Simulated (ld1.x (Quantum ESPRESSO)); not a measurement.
**Cutoff test, dysprosium, TM**

```
Element                 : dysprosium
Generator               : ld1.x (Quantum ESPRESSO) 7.5
Type                    : norm-conserving Troullier–Martins (Kleinman–Bylander form)
Functional              : PBE
Relativity              : scalar-relativistic
Frozen core             : [Kr] 4d10
Valence charge          : 20
Reference configuration : 4f9 5s2 5p6 5d1 6s2 6p0
Partial waves           : 5s (bound): rc 1.80 bohr; 5d (bound): rc 1.90 bohr; 4f (bound): rc 1.40 bohr; 5p (bound): rc 1.45 bohr
Local potential         : the p channel
Core correction         : Bessel-smoothed model core, default radius (core density twice the valence density)
```

Occupied shells without a wave of their own: 6s. They enter only through the test configuration that unscreens the potential, and ld1.x also counts them in the model core charge.

The pseudo-atom Hamiltonian at the reference potential is diagonalised in spherical Bessel functions j_l(qr) that vanish at 20 bohr, with q² up to the cutoff. All-electron valence levels (Ry): 5s -3.8828, 6s -0.3134, 5d -0.1699, 4f -0.6753, 5p -2.0955, 6p -0.0979.

Problem. How do the lowest levels (Ry) of each channel move with the cutoff, and are there ghosts?

Solution.

```
cutoff (Ry)     s #1     s #2     s #3     d #1    d #2     f #1     p #1     p #2  Σ f·Δε (mRy)
          8  -3.6675  -0.3074  -0.0007  -0.1057  0.0537   0.0966  -1.9142  -0.0853        8572.1
         25  -3.8712  -0.3266  -0.0034  -0.1698  0.0485   0.0966  -2.0501  -0.0954        7247.0
         50  -3.8818  -0.3280  -0.0036  -0.1699  0.0485   0.0966  -2.0925  -0.0982        6968.2
        100  -3.8828  -0.3282  -0.0036  -0.1699  0.0485   0.0965  -2.0955  -0.0984        6947.2
        180  -3.8828  -0.3282  -0.0036  -0.1699  0.0485  -0.6654  -2.0955  -0.0984          89.3
        400  -3.8828  -0.3282  -0.0036  -0.1699  0.0485  -0.6753  -2.0955  -0.0984           0.0
```

Result: no extra level below or beside the all-electron valence levels (s, d, f, p tested); 10 mRy is reached at 230 Ry and 1 mRy at over 300 Ry.

ld1.x takes every shell without a wave as core, so the model core holds the 6s electrons as well and exchange and correlation see them twice. This cancels in the reference configuration, but the file is broken for other ones, and its errors say nothing about a proper core correction. 1 of 7 tests not solved or not reliable.

The run behind this needed 3.4 s of wall time on one thread (processor not recorded).
